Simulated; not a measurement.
`N#C[O][GaH2]` + `CNC` → `C[N](C)[GaH2]` + `N#CO` at 700 K and 1 bar (ligand exchange at a Ga–O bond).

Gas-phase electronic energies from the program, PBE0-D4/def2-TZVP geometries. CBS: MP2 limit from def2 TZ/QZ plus the TZ coupled-cluster correction, frozen cores. This one scheme is used for every species. For Ga outer-core shells are correlated without core-valence functions, which leaves a few kJ/mol of doubt a bond. Scalar relativity is left out up to krypton. One conformer a species, not always the lowest.

```tsv
species	CCSD(T)/CBS energy (Eh)	H − E (kJ/mol)	S (J/(mol·K))
`N#C[O][GaH2]`	-2093.04540	122.5	388.0
`CNC`	-135.00321	296.9	352.4
`C[N](C)[GaH2]`	-2059.55128	327.7	440.6
`N#CO`	-168.48100	90.2	286.3
```

H − E and S are ideal-gas, rigid-rotor, harmonic terms from PBE0-D4/def2-TZVP, for one conformer and one mirror image of each species. 1 Eh = 2625.50 kJ/mol, R = 8.31446 J/(mol·K).

Problem. By hand: ΔE, ΔH, ΔS and ΔG.

Solution. ΔE = (-2059.55128) + (-168.48100) − (-2093.04540) − (-135.00321) = 0.01633 Eh = 42.9 kJ/mol. Δ(H − E) = 327.7 + 90.2 − 122.5 − 296.9 = -1.5, so ΔH = 41.4 kJ/mol. ΔS = 440.6 + 286.3 − 388.0 − 352.4 = -13.5 J/(mol·K). ΔG = 41.4 − 700 × (-13.5)/1000 = 50.8 kJ/mol.

Problem. By hand: the equilibrium constant, and the temperature at which ΔG would vanish if ΔH and ΔS stayed fixed.

Solution. log₁₀ K = −ΔG/(RT ln 10) = -3.8. ΔH and −TΔS have one sign here, so there is no such temperature.

The number of gas molecules stays the same, so ΔS is small and ΔH decides. A doubt of 5 kJ/mol in ΔE shifts log₁₀ K by 0.4 here. Other conformers and mirror images would add mixing entropy, several J/(mol·K) or more a flexible species. These are equilibria of isolated gas molecules and say nothing of rates. Largest T1 diagnostic: 0.015 (customary marks: 0.02 for closed shells, 0.045 for open ones).

Wall-clock times of runs on species here (4 to 12 atoms): PBE0-D4/def2-TZVP relaxation (4 runs), 12 to 57 s each; PBE0-D4/def2-TZVP vibrational analysis (4 runs), 22 s to 2.8 min each. They ran on 2 to 4 threads of various AMD EPYC and Arm Neoverse processors (where recorded). Some hosts were shared, so the times are rough. The program was a development build.
